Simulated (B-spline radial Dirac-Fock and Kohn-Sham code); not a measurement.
Model: configuration-average Dirac-Fock orbitals. Program: a B-spline atomic structure program.

Q: This computed X-ray form factor belongs to an atom or ion in its tabulated ground configuration. Which?

```
sin θ/λ (Å⁻¹)      f₀
         0.35  26.613
          1.1  23.491
          1.6  20.289
            2  17.535
          2.5  14.270
            3  11.500
            4   7.798
            5   5.979
            6   5.045
```

A: Th⁶³⁺, with 27 electrons in [Ar] 3d9. f₀ tends to the number of electrons as s goes to zero, which the first rows give only roughly, and the rate of fall reflects the nuclear charge, 90.
